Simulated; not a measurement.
**Telling isomers of C2H8BN apart by their spectra**

These gas-phase data were calculated for one isomer of C2H8BN at r2SCAN-D4/def2-SVP (harmonic, unscaled wavenumbers; equilibrium rotational constants with average atomic masses):

| Property | Result |
| --- | --- |
| rotational constants | 9.131, 9.046, 4.821 GHz |
| all wavenumbers above 1500 cm⁻¹ | 3166, 3165, 3070, 3066, 3002, 2996, 2643, 2551, 1546 |

Candidates:

(1) `CCBN`, a singlet
(2) `CBNC`, a singlet
(3) `BN(C)C`, a singlet

**Question.** Which structure fits?

**Answer.** Candidate (3). No mode falls between 3250 and 3800 cm⁻¹, where the N–H stretch of (1), (2) would stand.

The same quantities for all candidates:

|  | rotational constants (GHz) | wavenumbers above 1500 cm⁻¹ | E above the lowest, r2SCAN-D4/def2-SVP (kcal/mol) |
| --- | --- | --- | --- |
| (1) | 23.4, 3.67, 3.541 | 3692, 3584, 3118, 3110, 3048, 3023, 2998, 2553, 1601 | 0.0 |
| (2) | 32.96, 3.589, 3.373 | 3570, 3150, 3117, 3104, 3077, 3019, 3007, 2550, 1562 | 3.3 |
| (3) | 9.131, 9.046, 4.821 | 3166, 3165, 3070, 3066, 3002, 2996, 2643, 2551, 1546 | 19.1 |

Each candidate is one conformer. Programs: an electronic-structure code.

Time and hardware: 6 timed runs behind this (inputs of 12 atoms) took 9.9 s to 1.9 min of wall time each (median 61 s), on 2 threads of Intel Xeon at 2.7 GHz. Launch command: `dft run input.yaml --threads 2 --pin off --max-ram 4350MiB --events-out events.jsonl --progress --plain --runs-dir runs`. The hosts were shared with other jobs. The program was a development build.
